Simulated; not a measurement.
The radium ion Ra+, configuration [Hg] 6p5 7s1 7p1 (not the ground configuration). Method: scalar-relativistic Kohn-Sham, LDA (Slater exchange, Perdew-Zunger correlation), spin-polarised, spherical densities, finite nucleus; open shells are filled with parallel spins first (spin-orbit coupling, left out, can overturn this in heavy ions); Fermi nuclear charge, rms radius 5.7211 fm; computed with a radial shooting solver on a logarithmic mesh with Libxc functionals.

Normalised radial functions P(r) = r R(r), r in bohr:

```
   r/bohr * 7s up, o 7p up (the largest magnitude, 0.6, reaches the edge; | marks zero, & curves that meet)
 0.002458                             o *
 0.002885                             o *
 0.003385                             o *
 0.004005                             o *
   0.0047                             o *
 0.005515                             o *
 0.006524                             |o*
 0.007656                             |o*
 0.008984                             |o*
  0.01054                             |&
  0.01247                             |&
  0.01464                             |*o
  0.01718                             * o
  0.02032                            *| o
  0.02384                           * | o
  0.02798                           * |  o
   0.0331                          *  |  o
  0.03884                          *  | o
  0.04558                          *  | o
  0.05349                           * |o
  0.06327                            *o
  0.07425                            o|*
  0.08714                           o |  *
   0.1031                          o  |   *
    0.121                         o   |   *
    0.142                          o  |  *
   0.1679                            o|*
   0.1971                           * |o
   0.2312                        *    |   o
   0.2714                       *     |    o
    0.321                        *    |    o
   0.3767                            *| o
   0.4421                            o|   *
   0.5229                        o    |       *
   0.6137                      o      |        *
   0.7202                      o      |     *
   0.8519                         o  *|
   0.9997                     *       | o
    1.173                *            |      o
    1.377               *             |          o
    1.629                   *         |           o
    1.911                            *|         o
    2.243                             |   o    *
    2.653                        o    |                  *
    3.113                o            |                        *
    3.654         o                   |                          *
    4.322     o                       |                        *
    5.072      o                      |                  *
    5.952         o                   |            *
    6.985               o             |      *
    8.262                     o       |  *
    9.696                         o   |*
    11.38                           o *
    13.46                            o*
     15.8                             &
```

7s up: eigenvalue -10.221 eV, 6 radial nodes at r = 0.0166, 0.0678, 0.174, 0.384, 0.833, 1.95 bohr, <r> = 3.97 bohr, 90 % of the charge inside 5.64 bohr. 7p up: eigenvalue -6.446 eV, 5 radial nodes at r = 0.0631, 0.180, 0.417, 0.953, 2.41 bohr, <r> = 5.03 bohr, 90 % of the charge inside 7.14 bohr.

The calculation behind this took 0.31 s (wall time) on one thread of Intel Xeon Platinum 8375C. The host was shared with other jobs, which can slow a run.
